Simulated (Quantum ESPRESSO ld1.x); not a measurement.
The numbers below are computed, except where a source is named.
Input (ld1.x (Quantum ESPRESSO 7.5)):

```
 &input
    atom='Es',
    iswitch=1,
    rel=0,
    dft='REVPBE',
    config='[Rn] 5f11',
    relpert=.true.,
    verbosity='high',
    prefix='ld1',
    max_out_wfc=37,
    file_charge='ld1.rho',
 /
```

Output (excerpt):

```
     Program LD1 v.7.5 starts

     --------------------------- All-electron run ----------------------------

     atomic number is 99.00
     dft =REVPBE   lsd =0 sic =0 latt =0  beta=0.20 tr2=1.0E-14
     Exchange-correlation= REVPBE
                           (   1   4   4   4   0   0   0)
     mesh =2027 r(mesh) = 100.77398 a.u. xmin = -7.00 dx = 0.00800
     1 Ry =  13.60569312 eV, c = 137.03599908

     n l     nl                  e(Ry)          e(Ha)          e(eV)
     1 0     1S 1( 2.00)   -8599.297972781   -4299.648986391-116999.4092908
                  -E_vel      6311.7234      3155.8617     85875.3710
                  -E_Dar     -5049.7311     -2524.8656    -68705.0923
     2 0     2S 1( 2.00)   -1514.297085499    -757.148542750 -20603.0614423
                  -E_vel       919.2905       459.6452     12507.5843
                  -E_Dar      -570.4947      -285.2474     -7761.9760
     2 1     2P 1( 6.00)   -1468.782719736    -734.391359868 -19983.8069491
                  -E_vel       156.9296        78.4648      2135.1360
                  -E_Dar         1.3810         0.6905        18.7890
                  -E_S-O       -91.4535       -45.7267     -1244.2881
     3 0     3S 1( 2.00)    -391.170562768    -195.585281384  -5322.1466358
                  -E_vel       229.4529       114.7264      3121.8651
                  -E_Dar      -133.8322       -66.9161     -1820.8796
     3 1     3P 1( 6.00)    -368.547567994    -184.273783997  -5014.3451113
                  -E_vel        49.4560        24.7280       672.8827
                  -E_Dar         0.3247         0.1623         4.4171
                  -E_S-O       -20.9953       -10.4976      -285.6556
     4 0     4S 1( 2.00)    -102.786240053     -51.393120026  -1398.4780394
                  -E_vel        64.8752        32.4376       882.6715
                  -E_Dar       -37.0239       -18.5120      -503.7362
     4 1     4P 1( 6.00)     -92.063703605     -46.031851802  -1252.5904990
                  -E_vel        14.5411         7.2705       197.8415
                  -E_Dar         0.0869         0.0435         1.1824
                  -E_S-O        -5.6149        -2.8075       -76.3949
     3 2     3D 1(10.00)    -326.299926357    -163.149963179  -4439.5366641
                  -E_vel        15.3134         7.6567       208.3495
                  -E_Dar         0.2279         0.1139         3.1005
                  -E_S-O        -3.5593        -1.7796       -48.4262
     5 0     5S 1( 2.00)     -22.971058369     -11.485529185   -312.5371709
                  -E_vel        17.5587         8.7794       238.8985
                  -E_Dar        -9.9440        -4.9720      -135.2948
     5 1     5P 1( 6.00)     -18.623530293      -9.311765147   -253.3860380
                  -E_vel         3.7917         1.8958        51.5887
                  -E_Dar         0.0217         0.0109         0.2954
                  -E_S-O        -1.4191        -0.7096       -19.3081
     4 2     4D 1(10.00)     -72.001991240     -36.000995620   -979.6369970
                  -E_vel         4.9011         2.4506        66.6835
                  -E_Dar         0.0560         0.0280         0.7625
                  -E_S-O        -0.8777        -0.4389       -11.9420
     6 0     6S 1( 2.00)      -3.766920937      -1.883460469    -51.2515703
                  -E_vel         3.0485         1.5243        41.4773
                  -E_Dar        -1.7226        -0.8613       -23.4370
     5 2     5D 1(10.00)     -10.917307442      -5.458653721   -148.5375348
                  -E_vel         1.1278         0.5639        15.3442
                  -E_Dar         0.0117         0.0059         0.1598
                  -E_S-O        -0.1877        -0.0938        -2.5536
     4 3     4F 1(14.00)     -43.977154055     -21.988577027   -598.3396625
                  -E_vel         1.4634         0.7317        19.9106
                  -E_Dar         0.0323         0.0161         0.4391
                  -E_S-O        -0.1934        -0.0967        -2.6319
     6 1     6P 1( 6.00)      -2.595478753      -1.297739376    -35.3132874
                  -E_vel         0.5370         0.2685         7.3058
                  -E_Dar         0.0030         0.0015         0.0413
                  -E_S-O        -0.1993        -0.0997        -2.7116
     5 3     5F 1(11.00)      -1.897434019      -0.948717009    -25.8159050
                  -E_vel         0.1972         0.0986         2.6836
                  -E_Dar         0.0036         0.0018         0.0495
                  -E_S-O        -0.0224        -0.0112        -0.3046

     relativistic eigenvalues in first order perturbation theory

     n l j   nl                  e(Ry)          e(Ha)          e(eV)
     1 0 0.5 1S 1          -9861.290184434   -4930.645092217-134169.6880462
     2 0 0.5 2S 1          -1863.092859857    -931.546429928 -25348.6697109
     2 1 0.5 2P 1          -1810.000263835    -905.000131917 -24626.3081423
     2 1 1.5 2P 1          -1535.639795119    -767.819897559 -20893.4437998
     3 0 0.5 3S 1           -486.791234521    -243.395617261  -6623.1321519
     3 1 0.5 3P 1           -460.318785171    -230.159392586  -6262.9561298
     3 1 1.5 3P 1           -397.332888806    -198.666444403  -5405.9893528
     4 0 0.5 4S 1           -130.637470354     -65.318735177  -1777.4133320
     4 1 0.5 4P 1           -117.921534077     -58.960767039  -1604.4042052
     4 1 1.5 4P 1           -101.076762947     -50.538381474  -1375.2194185
     3 2 1.5 3D 1           -352.518997306    -176.259498653  -4796.2652974
     3 2 2.5 3D 1           -334.722696697    -167.361348348  -4554.1342926
     5 0 0.5 5S 1            -30.585786690     -15.292893345   -416.1408276
     5 1 0.5 5P 1            -25.275178413     -12.637589207   -343.8863211
     5 1 1.5 5P 1            -21.017814843     -10.508907422   -285.9619389
     4 2 1.5 4D 1            -79.592341411     -39.796170706  -1082.9089722
     4 2 2.5 4D 1            -75.203741902     -37.601870951  -1023.1990340
     6 0 0.5 6S 1             -5.092865746      -2.546432873    -69.2919685
     5 2 1.5 5D 1            -12.619882479      -6.309941239   -171.7022483
     5 2 2.5 5D 1            -11.681461834      -5.840730917   -158.9343849
     4 3 2.5 4F 1            -46.246590059     -23.123295030   -629.2169123
     4 3 3.5 4F 1            -44.892513227     -22.446256613   -610.7937585
     6 1 0.5 6P 1             -3.534087916      -1.767043958    -48.0837157
     6 1 1.5 6P 1             -2.936183772      -1.468091886    -39.9488154
     5 3 2.5 5F 1             -2.187874666      -1.093937333    -29.7675513
     5 3 3.5 5F 1             -2.031140631      -1.015570315    -27.6350761

     final scf error:  5.7E-15 reached in  31 iterations

     Etot =  -61098.992739 Ry,  -30549.496369 Ha, -831294.145331 eV

     Ekin =   61087.554758 Ry,   30543.777379 Ha,  831138.523677 eV
     Encl = -144908.105325 Ry,  -72454.052663 Ha,-1971575.212089 eV
     Eh   =   23704.800017 Ry,   11852.400009 Ha,  322520.234577 eV
     Exc  =    -983.242190 Ry,    -491.621095 Ha,  -13377.691496 eV

     normalization and overlap integrals

     s(1S/1S) =  1.000000  <r> =   0.0153  <r2> =    0.0003  r(max) =   0.0101
     s(2S/2S) =  1.000000  <r> =   0.0637  <r2> =    0.0048  r(max) =   0.0546
     s(2P/2P) =  1.000000  <r> =   0.0537  <r2> =    0.0035  r(max) =   0.0423
     s(3S/3S) =  1.000000  <r> =   0.1577  <r2> =    0.0283  r(max) =   0.1473
     s(3P/3P) =  1.000000  <r> =   0.1493  <r2> =    0.0257  r(max) =   0.1382
     s(4S/4S) =  1.000000  <r> =   0.3321  <r2> =    0.1239  r(max) =   0.3176
     s(4P/4P) =  1.000000  <r> =   0.3303  <r2> =    0.1234  r(max) =   0.3150
     s(3D/3D) =  1.000000  <r> =   0.1290  <r2> =    0.0193  r(max) =   0.1070
     s(5S/5S) =  1.000000  <r> =   0.6724  <r2> =    0.5046  r(max) =   0.6420
     s(5P/5P) =  1.000000  <r> =   0.6966  <r2> =    0.5439  r(max) =   0.6576
     s(4D/4D) =  1.000000  <r> =   0.3238  <r2> =    0.1202  r(max) =   0.3003
     s(6S/6S) =  1.000000  <r> =   1.5378  <r2> =    2.6419  r(max) =   1.3839
     s(5D/5D) =  1.000000  <r> =   0.7613  <r2> =    0.6575  r(max) =   0.6955
     s(4F/4F) =  1.000000  <r> =   0.3056  <r2> =    0.1081  r(max) =   0.2518
     s(6P/6P) =  1.000000  <r> =   1.7351  <r2> =    3.3884  r(max) =   1.5233
     s(5F/5F) =  1.000000  <r> =   1.0503  <r2> =    1.3361  r(max) =   0.8097

     ------------------------ End of All-electron run ------------------------
```

Run on one thread of a shared host, so times are rough (Intel(R) Xeon(R) Processor @ 2.60GHz): 0.64 s of CPU time, 0.69 s wall, 31 iterations on 2027 mesh points.
